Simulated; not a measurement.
Values are calculated unless marked as measured or tabulated.
Numerical settings for neutral rutherfordium, [Rn] 5f14 6d2 7s2. Code: a radial shooting solver on a logarithmic mesh with Libxc functionals. Model: scalar-relativistic Kohn-Sham, PBE, spin-unpolarised, spherical densities, finite nucleus; Fermi nuclear charge, rms radius 5.95 fm (estimated from 0.836 A^(1/3) + 0.57 fm). The defaults (mesh step 0.008 in ln r, mesh end at 40 bohr or more with all orbitals vanishing there, Anderson mixing 0.5 over 9 steps, residual threshold near 1e-9 with the energy settled to 1e-9 hartree or 1e-11 of itself, here a cap of 87 iterations) give E = -38460.889 hartree and 6d at -2.150 eV in 16 iterations. Run on one thread of a shared host, so times are rough (Arm Neoverse V1): 0.22 s of CPU time, 0.22 s wall, 16 iterations on 2440 mesh points. Changes against that run (0 stands for a change within the tolerance of the run):

setting                    iterations         converged  E (mhartree)  e(6d) (meV)  CPU (s)
mesh step in ln r 0.02             16               yes      +0.00356            0      0.1
mesh step in ln r 0.05             16               yes        +0.639      -0.0168     0.05
mesh step in ln r 0.03             16               yes       +0.0382            0     0.07
mesh end (bohr) 5                  16  level above zero          +225    +4.08e+03     0.18
mesh end (bohr) 2                  13  level above zero     +2.29e+04    +9.64e+04     0.15
residual threshold 1e-13           28               yes             0            0     0.28
residual threshold 0.01            11               yes             0       -0.158     0.18
mixing 0.01                        38               yes             0            0     0.46
linear mixing, mixing 0.8          87                no     +5.81e+04    -2.32e+05      2.2
linear mixing, mixing 0.5          31               yes             0            0     0.35
mixing history 3                   18               yes             0            0     0.23
iteration cap 3                     3                no          -831        -26.3     0.06

Settled on a wrong energy, with an occupied level pushed above zero by the early mesh end: mesh end (bohr) 5 (+0.225 hartree); mesh end (bohr) 2 (+22.9 hartree). Apart from these: no run marked as converged misses the energy by more than 1 mhartree. A mesh that ends early acts as a hard wall.
